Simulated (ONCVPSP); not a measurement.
## Pseudopotential generation for gadolinium: ONCV, PBEsol, scalar-relativistic.

* Element: Gd (Z = 64)
* Generator: ONCVPSP 4.0.1
* Type: optimised norm-conserving Vanderbilt (ONCV)
* Functional: PBEsol
* Relativity: scalar-relativistic
* Frozen core: [Kr] 4d10
* Valence charge: 18
* Reference configuration: 4f7 5s2 5p6 (charge +3)
* Partial waves: 5s: rc 1.70 bohr, ncon 5, nbas 8, qcut 8 1/bohr, 2 projectors, debl 2.5 Ha; 5p: rc 2.40 bohr, ncon 4, nbas 8, qcut 7 1/bohr, 1 projector; d scattering state at 0.08 Ha: rc 1.85 bohr, ncon 3, nbas 6, qcut 5.7 1/bohr, 1 projector; 4f: rc 0.70 bohr, ncon 4, nbas 7, qcut 16.1 1/bohr, 1 projector
* Local potential: polynomial inside 0.50 bohr (lpopt 5, dvloc0 6 Ha)
* Core correction: Teter function, fcfact 4, rcfact 1.1

All-electron outer shells of the reference configuration (PBEsol, scalar-relativistic, ld1.x):

| shell | level (eV) | outermost node (bohr) | outermost maximum (bohr) |
| --- | --- | --- | --- |
| 5p | -51.88 | 0.70 | 1.35 |
| 4f | -33.74 | – | 0.56 |

Q: Is a potential produced?

A: No. ONCVPSP 4.0.1 stopped with "ERROR pspot: first pseudo wave function has node, program will stop": the optimised pseudo-wave of the first projector has a node, so the radial equation cannot be inverted for a potential. It happened in the s channel.

Run time: the ONCVPSP run behind this lasted 0.31 s of wall time on one thread (processor not recorded).
